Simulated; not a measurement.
Values are calculated unless marked as measured or tabulated.
Bh, configuration [Hg] 5f14 6p5 6d5 7s2 7d1 (not the ground configuration). Code: a radial shooting solver on a logarithmic mesh with Libxc functionals. Model: Dirac Kohn-Sham, PBE, spin-unpolarised, spherical densities, finite nucleus; open shells fill j = l - 1/2 first; Fermi nuclear charge, rms radius 5.97 fm (estimated from 0.836 A^(1/3) + 0.57 fm).

Spin-orbit splittings of the eigenvalues, e(l+1/2) - e(l-1/2), with zeta = 2 splitting/(2l+1) and mean radii in bohr:

shell  occ.  splitting (eV)  zeta (eV)  <r> j=l-1/2  <r> j=l+1/2
2p        6            8391       5594      0.03454      0.04705
3p        6            2007       1338       0.1074       0.1297
3d       10           362.3      144.9       0.1108       0.1171
4p        6           561.0      374.0       0.2446       0.2859
4d       10               ?          ?       0.2780       0.2894
4f       14           27.35      7.813       0.2696       0.2749
5p        6           154.1      102.8       0.5080       0.5920
5d       10           22.33      8.934       0.6344       0.6612
5f       14           4.104      1.173       0.8187       0.8404
6p        5           28.08      18.72        1.142        1.390
6d        5           1.932     0.7726        1.945        2.087
7p        0           2.454      1.636        3.317        4.294
7d        1         0.02975    0.01190        10.34        10.65

Estimate the 4d splitting.

Answer. 94.87 eV (zeta = 37.95 eV).

Timing: the run behind this needed 0.25 s of wall time on one thread (processor not recorded).
